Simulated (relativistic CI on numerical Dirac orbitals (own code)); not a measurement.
# Energy levels of Fr¹⁸⁺

Method of calculation: Dirac-Coulomb-Breit CI, KLI orbitals optimised for each configuration, model QED, unscaled Slater integrals (own radial code, finite nucleus).

Configuration list (outside the closed core [Kr] 4d10): 4f14 5s2 5p6 5d, 4f14 5s2 5p6 5f, 4f14 5s2 5p5 5d2, 4f14 5s2 5p6 6s, 4f14 5s2 5p6 5g, 4f14 5s 5p6 5d2, 4f14 5s2 5p6 6p, 4f14 5s2 5p5 5d 5f, 4f14 5s2 5p6 6d, 4f14 5s2 5p5 5d 5g, 4f14 5s 5p6 5d 5f, 4f14 5s2 5p5 5d 6s, 4f14 5s2 5p6 7s, 4f14 5s2 5p6 6f, 4f14 5s2 5p6 7p, 4f14 5s 5p6 5d 5g, 4f14 5s2 5p5 5d 6p, 4f13 5s2 5p6 5d2, 4f14 5s2 5p6 7d, 4f14 5s2 5p6 8s, 4f14 5p6 5d3, 4f14 5p5 5d4, 4f14 5p6 5d 5f2, 4f14 5p6 5f3, 4f14 5p5 5d2 5f2, 4f14 5p6 5f2 6s, 4f14 5p6 5f2 5g, 4f14 5p6 5f2 6p. Double excitations out of closed p, d and f shells are left out; levels of such configurations are missing from the list, as are those of other unlisted configurations, and high levels can miss mixing partners. These lack a partner that the ground configuration has and come out too high: 4f14 5s2 5p5 5d 5f, 4f14 5s2 5p5 5d 5g, 4f14 5s2 5p5 5d 6s, 4f14 5s2 5p5 5d 6p, 4f13 5s2 5p6 5d2.

The lowest level is 4f14 5s2 5p6 5d 2D_3/2, with 99 % of that term; Hund's rules for 4f14 5s2 5p6 5d give 2D with J = 3/2, in agreement.

| No. | Configuration | Term | J | E (cm⁻¹) | % | Next component (%) | Landé g |
| --- | --- | --- | --- | --- | --- | --- | --- |
| 1 | 4f14 5s2 5p6 5d | 2D | 3/2 | 0 | 99 |  | 0.798 |
| 2 | 4f14 5s2 5p6 5d | 2D | 5/2 | 56317 | 99 |  | 1.199 |
| 3 | 5p5 5d2(3F) | 4D° | 1/2 | 652919 | 89 | 10 2P° | 0.091 |
| 4 | 5p5 5d2(3F) | 4D° | 3/2 | 653976 | 52 | 21 4F° | 1.020 |
| 5 | 5p5 5d2(3F) | 4F° | 5/2 | 668007 | 39 | 19 2D° | 1.041 |
| 6 | 5p5 5d2(3F) | 4G° | 7/2 | 677221 | 36 | 29 2G° | 1.029 |
| 7 | 5p5 5d2(3F) | 4D° | 5/2 | 700488 | 45 | 26 4P° | 1.305 |
| 8 | 5p5 5d2(3P) | 4P° | 3/2 | 704192 | 34 | 20 2P° | 1.391 |
| 9 | 5p5 5d2(3P) | 4D° | 7/2 | 713537 | 49 | 32 4F° | 1.298 |
| 10 | 5p5 5d2(3F) | 4G° | 9/2 | 713616 | 71 | 14 4F° | 1.184 |
| 11 | 5p5 5d2(1D) | 2D° | 3/2 | 723748 | 39 | 35 4D° | 1.063 |
| 12 | 5p5 5d2(3P) | 4P° | 5/2 | 724926 | 40 | 36 2F° | 1.219 |
| 13 | 5p5 5d2(3F) | 4G° | 11/2 | 728630 | 55 | 45 2H° | 1.190 |
| 14 | 5p5 5d2(3F) | 2G° | 7/2 | 736122 | 46 | 30 2F° | 1.059 |
| 15 | 5p5 5d2(3P) | 4P° | 1/2 | 743763 | 35 | 27 2P° | 1.647 |
| 16 | 4f14 5s2 5p6 6s | 2S | 1/2 | 744527 | 99 | 1 4f14 5s2 5p5 5d 6p 2S | 2.001 |
| 17 | 5p5 5d2(1D) | 2F° | 7/2 | 752871 | 39 | 31 4D° | 1.177 |
| 18 | 5p5 5d2(1D) | 2D° | 5/2 | 755654 | 41 | 36 4D° | 1.197 |
| 19 | 5p5 5d2(3P) | 2D° | 3/2 | 761512 | 33 | 26 4S° | 1.340 |
| 20 | 5p5 5d2(1G) | 2G° | 9/2 | 763184 | 50 | 35 4F° | 1.164 |
| 21 | 5p5 5d2(1G) | 2H° | 11/2 | 774167 | 55 | 45 4G° | 1.171 |
| 22 | 5p5 5d2(1D) | 2D° | 5/2 | 782178 | 38 | 31 2F° | 1.145 |
| 23 | 5p5 5d2(1G) | 2F° | 5/2 | 784483 | 39 | 23 4f14 5s2 5p6 5f 2F° | 0.952 |
| 24 | 5p5 5d2(1D) | 2F° | 7/2 | 785605 | 43 | 34 4D° | 1.221 |
| 25 | 5p5 5d2(1G) | 2G° | 9/2 | 795864 | 54 | 27 4F° | 1.132 |
| 26 | 5p5 5d2(1D) | 2P° | 1/2 | 805016 | 62 | 20 2S° | 1.197 |
| 27 | 5p5 5d2(3P) | 2D° | 3/2 | 811048 | 36 | 32 4F° | 0.849 |
| 28 | 5p5 5d2(3F) | 2F° | 7/2 | 834458 | 39 | 24 4D° | 1.161 |
| 29 | 5p5 5d2(1S) | 2P° | 3/2 | 850488 | 64 | 21 2D° | 1.262 |
| 30 | 5p5 5d2(3P) | 2P° | 1/2 | 850597 | 57 | 28 4D° | 0.677 |

Energies count from the lowest computed level; ° marks odd parity. Percentages are summed over parent terms; the parents shown are those of the largest component, closed shells are left out there.

The mean weight of the leading LS term, summed over parents, in these 30 levels is 53 %, and that of the leading jj configuration (from the same eigenvectors) 89 %, so jj coupling describes them better and the LS labels are nominal.

At this charge energies of transitions that change n are usually good to better than 1 %, and those within a shell (Δn = 0) to a few per cent.

LS names give the leading component of a level, which can be under half, so a name can repeat, a term be missing and a line seem to break the LS rules.

Run time: the calculation behind this needed 6.4 s of wall time on one thread of Intel Xeon 6975P-C (Granite Rapids). The host was shared with other jobs.
